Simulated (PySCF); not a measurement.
## Polarisability and C₆ of Rn(2+) (radon, charge +2)

[Xe] 4f14 5d10 6s2 6p4, high-spin 3P determinant. Calculation: PySCF 2.14, in def2-QZVPPD with the def2 core potential (60 electrons) (8s7p5d4f1g, 91 functions); a scalar-relativistic core potential. Coupled (time-dependent) response in atomic units; α is the mean over directions.

| method | mean α (bohr³) | α xx, yy, zz | C₆ (like pair) | S(−4) |
| --- | --- | --- | --- | --- |
| r2SCAN0 | 15.19 | 14.85, 15.88, 14.85 | 132.6 | 33.16 |

S(−4) is the Cauchy moment in α(ω) = α(0) + S(−4) ω² + …

Spin-orbit coupling is absent.

α(iu) at r2SCAN0:

```
u (hartree)  α(iu) (bohr³)
          0          15.19
     0.0500          15.11
      0.100          14.87
      0.200          13.99
      0.300          12.77
      0.500          10.11
      0.750          7.417
       1.00          5.593
       1.50          3.547
       2.00          2.505
       3.00          1.483
       5.00         0.7041
```

A single London oscillator, α(iu) = α/(1 + u²/ω²), gives C₆ = (3/4) ω α². Matching the computed C₆ needs ω = 4 × 132.6 / (3 × 15.19²) = 0.766 hartree.

For an ion, C₆ is the dispersion term alone; charge-induced terms of lower order in 1/R come first.

The components differ because the open shell of this determinant is not spherical; for a pure term their mean is the scalar polarisability.

Energies and moments cover only the electrons outside the core potential. Spin-orbit coupling is strong in this species (close to jj coupling), so the high-spin LS determinant is a model state, not a physical level.
